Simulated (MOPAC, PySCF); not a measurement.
C10H8S, SMILES `C1C=CC(C=1c1cccs1)=C` (C–C–C–S torsion 143°), neutral singlet in the gas phase. 

Cartesian coordinates (Å):
```xyz
19

C     -1.5114     1.5725     1.2337
C     -1.6142     0.5319     0.3890
C     -2.8621    -0.1152    -0.0287
C     -2.5417    -1.1876    -0.7935
C     -1.0902    -1.2658    -0.9255
C     -0.5102    -0.2420    -0.2328
C      0.9129     0.0120    -0.1113
C      1.9339    -0.9151    -0.0561
C      3.2247    -0.3289     0.0071
C      3.1825     1.0411     0.0015
S      1.5707     1.6219    -0.0951
H     -2.4071     2.0467     1.6441
H     -0.5415     1.9699     1.5425
H     -3.8562     0.2247     0.2595
H     -3.2420    -1.8855    -1.2542
H     -0.5543    -2.0115    -1.5139
H      1.7427    -1.9885    -0.0357
H      4.1527    -0.8990     0.0661
H      4.0149     1.7417     0.0513
```
Charge 0, spin multiplicity 1.

All levels are single points at this geometry (PBE0-D3(BJ)/def2-SVP); Pople sets use spherical d functions. Orbital energies aren't observables, and empty levels follow the basis.

B3LYP/LANL2DZ in PySCF gives HOMO (eV) = -5.56.

Q: Estimate the HOMO (eV) from each of these levels: ωB97X-D3(BJ)/def2-TZVP in PySCF; B3LYP/3-21G in PySCF; PBE/6-31G* in PySCF; PM6 in MOPAC; PM7 in MOPAC.

A: 
```csv
level,HOMO (eV)
ωB97X-D3(BJ)/def2-TZVP in PySCF,-7.93
B3LYP/3-21G in PySCF,-5.41
PBE/6-31G* in PySCF,-4.60
PM6 in MOPAC,-8.75
PM7 in MOPAC,-8.76
```
